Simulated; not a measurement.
Species: CH8Si3, SMILES `[SiH3][Si](=C)[SiH3]` (charge 0, multiplicity 1), formula CH$_{8}$Si$_{3}$.

### Question
How many basis functions does frozen-core CCSD(T)/cc-pVTZ // PBE0-D3(BJ)/def2-TZVP use, how many core orbitals are frozen, and how many electrons are correlated?

### Answer
244 basis functions and 16 frozen orbitals, which leaves 24 correlated electrons. Core time is of the order of minutes.
